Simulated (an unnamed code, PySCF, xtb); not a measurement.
Energy difference 2 R1 + 2 R2 + 3 R3 → 6 P1 + P2, each structure at its B3LYP-D3(BJ)/def2-SVP stationary point, reached from a drawn start (curvature not checked).
P1: H2 (SMILES [H][H]), charge 0, multiplicity 1.
R1: H2O (SMILES O), charge 0, multiplicity 1.
R2: HF (SMILES F), charge 0, multiplicity 1.
R3, SiH4 (SMILES [SiH4]) (charge 0, multiplicity 1):
| atom | x (Å) | y (Å) | z (Å) |
|---|---|---|---|
| Si | 0.0000 | 0.0000 | 0.0000 |
| H | 0.8605 | 0.8605 | 0.8605 |
| H | -0.8605 | -0.8605 | 0.8605 |
| H | -0.8605 | 0.8605 | -0.8605 |
| H | 0.8605 | -0.8605 | -0.8605 |
P2: F2H6O2Si3 (SMILES F[Si](F)(O[SiH3])O[SiH3]), charge 0, multiplicity 1.

P less R. No zero-point or thermal terms. One arrangement of each flexible species, with no search for the lowest.

Correlated levels freeze the cores.

Programs: unnamed code (Gaussian orbitals); PySCF for the D3/D4 terms; xtb for the GFN methods. Each number belongs to the level named beside it.

```csv
level,reaction energy (eV)
GFN1-xTB,-7.398
HF/cc-pV(T+d)Z,-6.067
BLYP-D3(BJ)/def2-TZVPP,-6.152
wB97X-V/def2-TZVPP,-6.063
wB97M-V/def2-TZVPP,-6.169
MP2/cc-pV(D+d)Z,-5.592
SCS-MP2/cc-pV(D+d)Z,?
CCSD/cc-pV(D+d)Z,?
CCSD(T)/cc-pV(D+d)Z,?
```

Q: What belongs in the gaps?

A: 
- SCS-MP2/cc-pV(D+d)Z, reaction energy (eV): -5.498
- CCSD/cc-pV(D+d)Z, reaction energy (eV): -5.040
- CCSD(T)/cc-pV(D+d)Z, reaction energy (eV): -5.139

The unnamed code is a program for electronic structure.
